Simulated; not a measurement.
Dispersion coefficients C6 (hartree bohr^6) between ground-configuration atoms and ions, from the Casimir-Polder integral (3/pi) of alpha_A(iw) alpha_B(iw). All-electron calculation, scalar-relativistic Kohn-Sham, exchange-only LDA, spin-polarised, spherical densities, finite nucleus; open shells are filled with parallel spins first (spin-orbit coupling, left out, can overturn this in heavy ions); Fermi nuclear charge, rms radius of each element as measured or else 0.836 A^(1/3) + 0.57 fm. Program: a radial shooting solver on a logarithmic mesh with Libxc functionals. Response by self-consistent Sternheimer equations with the Hartree and adiabatic exchange-only LDA kernel, the relativistic mass of each level held fixed and spin-orbit coupling left out. For heavy and open-shell atoms this level of theory can miss by tens of per cent.

C6,Cd,Rh,O3+,Tb+,Te,Ac,Pd2+
Cd,439.2,,,,,,
Rh,474.4,513.9,,,,,
O3+,20.69,21.97,1.269,,,,
Tb+,504.9,550.6,22.12,600.6,,,
Te,465.2,499.9,22.90,523.6,499.6,,
Ac,1252,1373,51.13,1519,1284,3900,
Pd2+,112.1,119.0,6.992,119.6,124.1,275.1,38.58

Static polarisabilities (bohr^3): Cd ([Kr] 4d10 5s2) 48.55, Rh ([Kr] 4d8 5s1) 56.91, O3+ ([He] 2s2 2p1) 1.362, Tb+ ([Xe] 4f9 6s1) 71.06, Te ([Kr] 4d10 5s2 5p4) 44.70, Ac ([Rn] 6d1 7s2) 210.5, Pd2+ ([Kr] 4d8) 7.253. The combination rule 2 Ca Cb / ((alpha_b/alpha_a) Ca + (alpha_a/alpha_b) Cb) gives 107.7 for Rh-Pd2+, against 119.0 from the integral.

Timing: 7 timed runs behind this took 0.47 to 4.4 s of wall time each (median 2.6 s), on one thread (processor not recorded).
